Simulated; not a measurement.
Results of a calculation; reference values are marked as such.
Task: All-electron atom: Mc in [Rn] 5f14 6d10 7s2 7p3 (a chosen configuration; the ground configuration is not known). Level of theory: scalar-relativistic Kohn-Sham, RPBE, spin-polarised, spherical densities, point nucleus; open shells are filled with parallel spins first (spin-orbit coupling, left out, can overturn this in heavy ions) (a radial shooting solver on a logarithmic mesh with Libxc functionals). Some entries of the table are withheld. Estimate them.

orbital,occ.,eigenvalue (eV),<r^2> (bohr^2),r(max) (bohr)
1s up,1,-209207.6,0.0001246,0.004769
1s down,1,-209207.6,0.0001246,0.004769
2s up,1,-43226.35,0.001810,0.03209
2s down,1,-43226.34,0.001810,0.03209
2p up,3,-31405.43,0.001989,0.03070
2p down,3,-31405.42,0.001989,0.03070
3s up,1,-11654.99,0.01192,0.09381
3s down,1,-11654.97,0.01192,0.09381
3p up,3,-8523.341,0.01491,0.1042
3p down,3,-8523.329,0.01491,0.1042
3d up,5,-6808.030,0.01282,0.08666
3d down,5,-6808.021,0.01282,0.08666
4s up,1,-3379.639,0.05328,0.2086
4s down,1,-3379.624,0.05328,0.2086
4p up,3,-2371.751,0.06978,0.2377
4p down,3,-2371.735,0.06978,0.2377
4d up,5,-1719.991,0.07541,0.2407
4d down,5,-1719.975,0.07541,0.2407
4f up,7,-1128.850,0.06768,0.2024
4f down,7,-1128.834,0.06768,0.2024
5s up,1,-905.3840,0.2036,0.4146
5s down,1,-905.3543,0.2036,0.4146
5p up,3,-569.0407,0.2810,0.4820
5p down,3,-569.0147,0.2810,0.4820
5d up,5,-329.1630,0.3578,0.5291
5d down,5,-329.1288,0.3578,0.5291
6s up,1,-179.0571,0.8150,0.8116
6s down,1,-178.9780,0.8152,0.8116
5f up,7,-111.4152,0.4977,0.5769
5f down,7,-111.3673,0.4977,0.5769
6p up,3,-85.4260,1.299,(1)
6p down,3,-85.3771,1.296,(2)
6d up,5,-21.5099,2.508,1.254
6d down,5,-21.1808,2.436,1.252
7s up,1,-19.1161,4.735,(3)
7s down,1,-17.9942,4.584,(4)
7p up,3,-4.7300,12.08,(5)
7p down,0,-3.0412,12.51,(6)

Result: 
(1) 6p up r(max) (bohr): 0.9945
(2) 6p down r(max) (bohr): 0.9948
(3) 7s up r(max) (bohr): 1.802
(4) 7s down r(max) (bohr): 1.779
(5) 7p up r(max) (bohr): 2.669
(6) 7p down r(max) (bohr): 2.663

Time and hardware: the calculation behind this took 0.43 s on one thread (processor not recorded).
